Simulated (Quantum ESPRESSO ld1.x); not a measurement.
The numbers below are computed, except where a source is named.
Question: These are the eigenvalues of the occupied orbitals of an atom or ion with whole-number occupations (eV). Code: ld1.x of Quantum ESPRESSO 7.5. Model: Dirac Kohn-Sham, relativistic LDA (MacDonald-Vosko exchange, VWN5 correlation), spin-unpolarised, spherical densities, point nucleus.

orbital   eigenvalue
1s1/2    -145403.847
2s1/2     -28503.960
2p1/2     -27559.724
2p3/2     -21498.250
3s1/2      -7697.615
3p1/2      -7273.518
3p3/2      -5840.039
3d3/2      -5204.143
3d5/2      -4929.546
4s1/2      -2344.149
4p1/2      -2148.809
4p3/2      -1755.840
4d3/2      -1456.006
4d5/2      -1386.204
4f5/2       -989.721
4f7/2       -970.023
5s1/2       -827.341
5p1/2       -745.315
5p3/2       -636.967
5d3/2       -516.352
5d5/2       -499.041
6s1/2       -383.262
5f5/2       -355.765

Which element is it, and in what charge state? The configuration may be excited. Open shells, if any, fill j = l - 1/2 first.

Answer: Z = 101, mendelevium, charge +18: Md18+ in [Hg] 5f3. The list shows which subshells hold electrons but not how many an open one holds; the 1s level, -5343.5 hartree, gives Z - s = 103.4 by -(Z - s)^2/2, which with screening and relativity narrows Z to a few neighbours, and the depths of the outer levels then fix element, charge and occupations together.

Timing: the calculation behind this took 0.97 s (wall time) on one thread of Intel Xeon at 2.6 GHz. The host was shared with other jobs.
